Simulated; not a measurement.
The gradient vanishes at this geometry of C2H6Cl2Si2 (point group C1).

```xyz
12

C     -0.6064    -1.6983    -0.0038
Si     0.1047     0.0147    -0.3215
Si     2.2083     0.5209     0.1553
C     -1.1052     1.3767     0.2261
Cl     3.6750    -0.8820    -0.2986
Cl    -2.4645     1.3852    -0.9806
H     -0.9577    -1.8025     1.0332
H     -1.4632    -1.8649    -0.6731
H      0.1464    -2.4718    -0.2052
H      2.6782     1.8495    -0.3566
H     -1.5601     1.1958     1.2083
H     -0.6554     2.3768     0.2164
```
Charge 0, spin multiplicity 1.

Question: Is this stationary point a minimum or a saddle point for PBE/def2-TZVP, restricted as run? Give the evidence from the Hessian.

Answer: Minimum. Harmonic wavenumbers (cm⁻¹): 41, 56, 82, 104, 140, 162, 180, 208, 353, 454, 536, 625, 656, 684, 705, 738, 763, 818, 1065, 1128, 1222, 1377, 1398, 1400, 2136, 2975, 3007, 3052, 3071, 3073. Another start of this set ends 36.2 kcal/mol lower at this level (C=[SiH]C[SiH](Cl)Cl; C1).
